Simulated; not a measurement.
# Which isomer of H10Si3Sn gives these data?

These gas-phase data were calculated for one isomer of H10Si3Sn at PBE0-D3(BJ)/def2-SVP (harmonic, unscaled wavenumbers; equilibrium rotational constants with average atomic masses):

| Property | Result |
| --- | --- |
| rotational constants | 1.474, 1.473, 0.8704 GHz |
| all wavenumbers above 1500 cm⁻¹ | 2234, 2233, 2233, 2231, 2231, 2231, 2219, 2215, 2215, 1905 |

Candidates:

(1) `[SiH3][SnH]([SiH3])[SiH3]`, a singlet
(2) `[SiH3][SiH]([SiH3])[SnH3]`, a singlet

Question: Which candidate do the data belong to?

Answer: Candidate (1). 9 modes lie between 2000 and 2380 cm⁻¹, one for each Si–H bond, while (2) has 7.

The same quantities for all candidates:

|  | rotational constants (GHz) | wavenumbers above 1500 cm⁻¹ | E above the lowest, PBE0-D3(BJ)/def2-SVP (kcal/mol) |
| --- | --- | --- | --- |
| (1) | 1.474, 1.473, 0.8704 | 2234, 2233, 2233, 2231, 2231, 2231, 2219, 2215, 2215, 1905 | 0.0 |
| (2) | 1.855, 0.8408, 0.6195 | 2232, 2231, 2230, 2228, 2219, 2216, 2198, 1932, 1930, 1923 | 8.7 |

Harmonic stretches to hydrogen usually lie a few per cent above observed fundamentals. Atoms past krypton carry core potentials. Programs: an electronic-structure code.

Run times: 4 timed runs behind this (inputs of 14 atoms) needed 74 s to 13 min of wall time each, on 2 threads of AMD EPYC (Zen 3). Launch command: `dft run input.yaml --threads 2 --pin off --max-ram 4350MiB --events-out events.jsonl --progress --plain --runs-dir runs`. The hosts were shared, so the times are rough. The program was a development build.
